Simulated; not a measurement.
B3LYP has the VWN-RPA correlation part, as in Gaussian. 

adamantane-like cage (HGe)3(2,2,2-trifluoroethylGe)O6 (charge 0, multiplicity 1)

All values below come from B3LYP-D3(BJ)/def2-SVP // PBE0-D3(BJ)/def2-SVP.

```
Quantity              Result
-------------  -------------
HOMO                -8.59 eV
dipole moment         1.70 D
LUMO                -0.50 eV
HOMO–LUMO gap        8.08 eV
total energy   -9136.9686 Ha
```

```xyz
20

Ge     0.1156     0.4455     0.2970
Ge     0.1200    -1.7014    -1.8313
Ge    -1.9124     0.5456    -1.9452
Ge    -2.1268    -1.5831     0.2016
O      1.0510    -0.6684    -0.7199
O     -0.8523     1.4344    -0.8230
O     -1.0553    -0.5561     1.1854
O     -2.9503    -0.4710    -0.9179
O     -1.0487    -2.5720    -0.8104
O     -0.8487    -0.5812    -2.8188
H      0.9932    -2.6241    -2.6594
H     -2.6991     1.4583    -2.8667
H     -3.0884    -2.4096     1.0339
C      1.1564     1.5641     1.4745
C      2.4979     1.0012     1.8588
F      3.3190     0.9262     0.8115
F      3.0920     1.7669     2.7793
F      2.3822    -0.2263     2.3762
H      0.5582     1.7112     2.3849
H      1.2965     2.5398     0.9892
```
